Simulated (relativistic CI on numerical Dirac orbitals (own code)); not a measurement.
## What each ingredient does to the levels of Lv51+

Base calculation: Dirac-Coulomb-Breit CI, orbitals from a KLI potential per configuration, QED by a radiative potential, unscaled Slater integrals.

CI space (outside the closed core [Kr] 4d10): 4f14 5s2 5p3, 4f14 5s2 5p2 5d, 4f14 5s 5p4, 4f14 5s2 5p 5d2, 4f14 5p5, 4f14 5s2 5p2 5f, 4f14 5s 5p3 5d, 4f14 5s2 5p2 5g, 4f14 5s2 5p 5f2, 4f14 5s 5p3 5f, 4f14 5p3 5d2, 4f12 5s2 5p5, 4f14 5s2 5p 5d 5f, 4f14 5s 5p3 5g, 4f14 5s2 5p2 6s, 4f14 5s2 5p 5g2. Levels of other configurations are missing.

The lowest level and the first level of each name with at least 55 % of one term (blank where a level has no safe partner in the second run):

```tsv
Level	Base (eV)	Shift (eV)
4f14 5s2 5p3 2P°_3/2	0.000	0.000
4f14 5s2 5p3 4S°_3/2	337.160	+0.487
4f14 5s2 5p3 2D°_5/2	341.692	+0.833
4f14 5s2 5p3 2P°_1/2	348.554	+1.094
4f14 5s 5p4 4P_5/2	460.639	+0.788
4f14 5s 5p4 2S_1/2	476.026	+1.465
4f14 5s2 5p2 5d 4D_1/2	521.157	-0.764
4f14 5s2 5p2 5d 2G_7/2	525.319	-0.506
4f14 5s2 5p2 5d 2G_9/2	579.811	-0.693
4f14 5s2 5p2 5d 2F_7/2	594.986	-0.333
4f14 5s 5p4 4P_3/2	801.212	-0.094
4f14 5s2 5p2 5f 2G°_7/2	806.914	-0.989
4f14 5s2 5p2 5f 4F°_3/2	808.881	-0.470
```

At this charge energies of transitions that change n are usually good to better than 1 %, and those within a shell (Δn = 0) to a few per cent.

**Question.** One thing was changed in a second run, which moved the levels as shown. Which?
A. valence Slater integrals scaled by 0.9
B. configuration mixing switched off
C. Breit term removed
D. QED terms removed

**Answer.** B. Configuration mixing switched off. Without mixing, levels that were pushed by configurations of the same parity and J return to their single-configuration places.

LS names give the leading component of a level, which can be under half, so a name can repeat, a term be missing and a line seem to break the LS rules.

Timing: of two timed runs behind this, the shorter needed 2.9 s of wall time and the longer 3.2 s, on one thread (processor not recorded).
